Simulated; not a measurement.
The same group exchange along the group O, S, Se.

Computed with an electronic-structure code on PBE0-D4/def2-TZVP structures; ΔE is electronic, products minus reactants. CCSD(T)/CBS adds triple-zeta CCSD(T) − MP2 to the extrapolated MP2 energy (def2 sets, frozen cores). This one scheme is used for every species. Functionals use def2-TZVPP. For Se outer-core shells are correlated without core-valence functions, which leaves a few kJ/mol of doubt a bond. Scalar relativity is left out up to krypton. One conformer a species, not always the lowest.

```
                                        reaction  revPBE-D4 (kcal/mol)  RPA@PBE/def2-TZVPP (kcal/mol)  r2SCAN-D4 (kcal/mol)  HF/CBS(def2) (kcal/mol)  CCSD(T)/CBS(def2) (kcal/mol)
      `COB(F)F` + propane → `CC(C)B(F)F` + CH₃OH                  29.4                           30.5                  31.8                     35.7                          30.7
      `CSB(F)F` + propane → `CC(C)B(F)F` + CH₃SH                  16.6                           14.0                  16.4                     14.5                          14.6
`C[Se]B(F)F` + propane → `CC(C)B(F)F` + `C[SeH]`                  14.5                           12.6                  14.1                     12.0                          13.1
```

Largest T1 diagnostic: 0.012, for `CSB(F)F`.

Wall-clock times of runs on species here: PBE0-D4/def2-TZVP vibrational analysis (8 runs), 7.5 s to 2.8 min each. They ran on 2 to 4 threads of various AMD EPYC, Arm Neoverse and Intel Xeon processors (where recorded), plus one NVIDIA H100 GPU for one of the runs. Some shared hosts and GPUs; development build.
